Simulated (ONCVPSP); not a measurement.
# Building the ONCV potential for Au (Z = 79) (PBEsol, scalar-relativistic).

Input for ONCVPSP 4.0.1:

```
# ATOM AND REFERENCE CONFIGURATION
# atsym  z   nc   nv     iexc    psfile
  Au 79.00   10    3  -116133      upf
#
#   n    l    f
    1    0    2.00
    2    0    2.00
    2    1    6.00
    3    0    2.00
    3    1    6.00
    3    2   10.00
    4    0    2.00
    4    1    6.00
    4    2   10.00
    4    3   14.00
    5    0    2.00
    5    1    6.00
    5    2   10.00
#
# PSEUDOPOTENTIAL AND OPTIMIZATION
# lmax
    2
#
#   l,   rc,      ep,       ncon, nbas, qcut
    0    1.00    0.00    3    6    7.30
    1    1.85    0.00    4    8    7.10
    2    1.90    0.00    4    8    6.60
#
# LOCAL POTENTIAL
# lloc, lpopt,  rc(5),   dvloc0
    4    5    0.85    0.00
#
# VANDERBILT-KLEINMAN-BYLANDER PROJECTORs
# l, nproj, debl
    0    1    3.40
    1    2    2.50
    2    2    3.70
#
# MODEL CORE CHARGE
# icmod, fcfact, rcfact
    2    0.65    0.80
#
# LOG DERIVATIVE ANALYSIS
# epsh1, epsh2, depsh
   -6.00    5.00    0.04
#
# OUTPUT GRID
# rlmax, drl
    6.00    0.01
#
# TEST CONFIGURATIONS
# ncnf
    4
# nvcnf
#   n    l    f
    4
    5    0    2.00
    5    1    6.00
    5    2   10.00
    6    0    1.00
#
    3
    5    0    2.00
    5    1    6.00
    5    2    9.00
#
    3
    5    0    2.00
    5    1    6.00
    5    2    8.00
#
    4
    5    0    2.00
    5    1    6.00
    5    2   10.00
    6    0    0.50
#
```

Command:

```bash
oncvpsp.x < Au.dat > Au.out
```

Resulting log (shortened: citation, most of the input echo, consistency checks and plot data are left out):

```
ONCVPSP  (Optimized Norm-Conservinng Vanderbilt PSeudopotential)
scalar-relativistic version 4.0.1

#   n    l    f        energy (Ha)
    1    0    2.00    -2.9681919E+03
    2    0    2.00    -5.2396353E+02
    2    1    6.00    -4.5299924E+02
    3    0    2.00    -1.2389857E+02
    3    1    6.00    -1.0332058E+02
    3    2   10.00    -8.1348202E+01
    4    0    2.00    -2.7122759E+01
    4    1    6.00    -2.0375920E+01
    4    2   10.00    -1.2281909E+01
    4    3   14.00    -3.2947266E+00
    5    0    2.00    -4.2977929E+00
    5    1    6.00    -2.5125110E+00
    5    2   10.00    -5.6436091E-01

Reference configufation results
  iterations    25
  all-electron total energy (Ha)   -1.90062666D+04

Begin loop to  construct optimized pseudo wave functions
and semi-local pseudopoentials for all angular momenta

Calculating optimized projector #   1

 for l=   0

    Fraction of norm inside rc  0.632934
    Optimizing pswf for qcut=   7.29 a_B^-1,  ecut=  26.56 Ha
    Residual kinetic energy error=  1.17D-02 Ha

    Energy error per electron        Cutoff
         Ha          eV             Ha
         0.01000     0.27211       27.52
         0.00100     0.02721       86.90

WARNING wellstate: negative energy specified for n= 6 l=  1
WARNING scattering state with energy  0.25000000
WARNING will be used for the first projector

   Wellstate for l =  1  n =  7
     eigenvalue =   0.2500
     asymptotic potential =   0.7500
     half-point radius =  6.5498

Calculating optimized projector #   1

 for l=   1

    Fraction of norm inside rc  0.965629
    Optimizing pswf for qcut=   7.10 a_B^-1,  ecut=  25.24 Ha
    Residual kinetic energy error=  9.31D-08 Ha

    Energy error per electron        Cutoff
         Ha          eV             Ha
         0.01000     0.27211       12.77
         0.00100     0.02721       16.17
         0.00010     0.00272       19.05
         0.00001     0.00027       21.47

Calculating optimized projector #   2

 for l=   1

    Fraction of norm inside rc  0.054040
    Optimizing pswf for qcut=   7.10 a_B^-1,  ecut=  25.24 Ha
    Residual kinetic energy error=  1.46D-06 Ha

    Energy error per electron        Cutoff
         Ha          eV             Ha
         0.01000     0.27211        9.11
         0.00100     0.02721       12.70
         0.00010     0.00272       15.50
         0.00001     0.00027       17.81

   Wellstate for l =  2  n =  7
     eigenvalue =   3.1356
     asymptotic potential =   3.6356
     half-point radius =  2.9942

Calculating optimized projector #   1

 for l=   2

    Fraction of norm inside rc  0.746682
    Optimizing pswf for qcut=   6.61 a_B^-1,  ecut=  21.84 Ha
    Residual kinetic energy error=  5.78D-05 Ha

    Energy error per electron        Cutoff
         Ha          eV             Ha
         0.01000     0.27211       14.60
         0.00100     0.02721       18.19
         0.00010     0.00272       21.03
         0.00001     0.00027       53.79

Calculating optimized projector #   2

 for l=   2

    Fraction of norm inside rc  0.166119
    Optimizing pswf for qcut=   6.61 a_B^-1,  ecut=  21.84 Ha
    Residual kinetic energy error=  4.75D-04 Ha

    Energy error per electron        Cutoff
         Ha          eV             Ha
         0.01000     0.27211       16.61
         0.00100     0.02721       20.70
         0.00010     0.00272       29.81
         0.00001     0.00027       71.43

Construct Vanderbilt / Kleinmman-Bylander projectors

B matrix Hermiticity error, ll=   1
   1   2   -2.9895E-04

  Orthonormal projector coefficients  1.5788E+01  1.4202E+00

B matrix Hermiticity error, ll=   2
   1   2   -4.5450E-04

  Orthonormal projector coefficients  2.1510E+01  3.3579E+00

Model core correction analysis
  based on d2Exc/dn_idn_j

d2excae - all-electron derivatives

   -2.885397D-02   -2.477380D-02   -1.267833D-02
   -2.477387D-02   -2.404930D-02   -1.546198D-02
   -1.267843D-02   -1.546202D-02   -1.749069D-02

d2excps - pseudofunction derivatives with no core correction

   -4.322557D-02   -3.559567D-02   -1.637354D-02
   -3.559621D-02   -3.135758D-02   -1.735534D-02
   -1.637403D-02   -1.735546D-02   -1.863019D-02

rms 2nd derivative error    7.673693E-03

amplitude prefactor, scale prefactor
   15.5144    1.1199

d2excps - pseudofunction derivatives with core correction

   -2.942743D-02   -2.478407D-02   -1.369234D-02
   -2.478421D-02   -2.272960D-02   -1.545869D-02
   -1.369248D-02   -1.545870D-02   -1.825223D-02

rms 2nd derivative error    7.232013E-04

Pseudoatom total energy -137.147185

Diagnostic tests using Vanderbilt-Kleinman-Bylander pseudopotentials
  1 or more projectors used as specified by nproj input data

   l    rcore       rmatch      e in        delta e   norm test  slope test

   0   1.0057738   1.0363113  -4.2977929   0.0001249   0.9999966   1.0001491

   1   1.8513748   1.9075865  -2.5125110   0.0000014   1.0002018   1.0001951
   1   1.8513748   1.9075865   0.2500000   0.0000191   1.0002419   1.0002419

   2   1.9075865   1.9655050  -0.5643609   0.0000006   1.0000775   1.0000919
   2   1.9075865   1.9655050   3.1356391   0.0000904   1.0002793   1.0002793

 Testing for bound ghosts
   n   l    E NL Schr. Eq   E Basis Diag.   E Cutoff

       0                      -11.111715     76.05  WARNING - GHOST(-)
   1   0       -4.297668       -4.296834     76.05

   2   1       -2.512510       -2.512505     89.03

   3   2       -0.564360       -0.563890     94.78

 Testing for highly-localized positive-energy ghosts
       l    <radius>/rc     E Basis Diag.   E Cutoff

       1        0.707812        4.785772     89.03  WARNING - GHOST(+)

       2        0.245724       26.035505     94.78  WARNING - GHOST(+)

Test configuration 0

   n   l     f        eae           eps        diff
   1   0  2.0000-2968.19186770
   2   0  2.0000 -523.96352820
   2   1  6.0000 -452.99923747
   3   0  2.0000 -123.89856650
   3   1  6.0000 -103.32057636
   3   2 10.0000  -81.34820191
   4   0  2.0000  -27.12275875
   4   1  6.0000  -20.37592034
   4   2 10.0000  -12.28190891
   4   3 14.0000   -3.29472662
   5   0  2.0000   -4.29779288   -4.29766795    1.25D-04
   5   1  6.0000   -2.51251097   -2.51250952    1.45D-06
   5   2 10.0000   -0.56436091   -0.56436030    6.09D-07

    Total energies and differences
      AE_ref= -1.90062666D+04  AE_tst= -1.90062666D+04  dif=  0.00D+00
      PS_ref= -1.37147185D+02  PS_tst= -1.37147185D+02  dif=  4.26D-13
      PSP excitation error= -4.26D-13

Test configuration 1

psatom: WARNING lschvkbb convergence error n,l,iter=   2   0   2
ea(ii),et,emin,emax -4.860058E-01 -5.346064E-01 -5.346064E-01 -5.346064E-01
run_config: WARNING for fully non-local PS atom, stg. 2
 WARNING no output for configuration 2

Test configuration 2

   n   l     f        eae           eps        diff
   1   0  2.0000-2968.67960484
   2   0  2.0000 -524.45262004
   2   1  6.0000 -453.48829451
   3   0  2.0000 -124.38663604
   3   1  6.0000 -103.80863860
   3   2 10.0000  -81.83650116
   4   0  2.0000  -27.61023358
   4   1  6.0000  -20.86335774
   4   2 10.0000  -12.76933960
   4   3 14.0000   -3.78179931
   5   0  2.0000   -4.78016823   -4.77967259    4.96D-04
   5   1  6.0000   -2.98853861   -2.98848672    5.19D-05
   5   2  9.0000   -1.00563950   -1.00555662    8.29D-05

    Total energies and differences
      AE_ref= -1.90062666D+04  AE_tst= -1.90054861D+04  dif=  7.80D-01
      PS_ref= -1.37147185D+02  PS_tst= -1.36366607D+02  dif=  7.81D-01
      PSP excitation error= -8.35D-05

Test configuration 3

   n   l     f        eae           eps        diff
   1   0  2.0000-2969.23033793
   2   0  2.0000 -525.00515045
   2   1  6.0000 -454.04082582
   3   0  2.0000 -124.93669936
   3   1  6.0000 -104.35869064
   3   2 10.0000  -82.38703151
   4   0  2.0000  -28.15866384
   4   1  6.0000  -21.41165217
   4   2 10.0000  -13.31753002
   4   3 14.0000   -4.32919148
   5   0  2.0000   -5.31829178   -5.31725028    1.04D-03
   5   1  6.0000   -3.51711138   -3.51715855   -4.72D-05
   5   2  8.0000   -1.49416441   -1.49378599    3.78D-04

    Total energies and differences
      AE_ref= -1.90062666D+04  AE_tst= -1.90042400D+04  dif=  2.03D+00
      PS_ref= -1.37147185D+02  PS_tst= -1.35120453D+02  dif=  2.03D+00
      PSP excitation error= -1.58D-04

Test configuration 4

psatom: WARNING lschvkbb convergence error n,l,iter=   2   0   2
ea(ii),et,emin,emax -4.860058E-01 -5.346064E-01 -5.346064E-01 -5.346064E-01
run_config: WARNING for fully non-local PS atom, stg. 2
 WARNING no output for configuration 5
```

Note: ghosts flagged at negative energy: s at -302.4 eV; GHOST(+) flagged for p at 130.2 eV. A true bound ghost makes a file unfit for plane-wave use.

The run took about 3 s on one core of a shared server CPU.
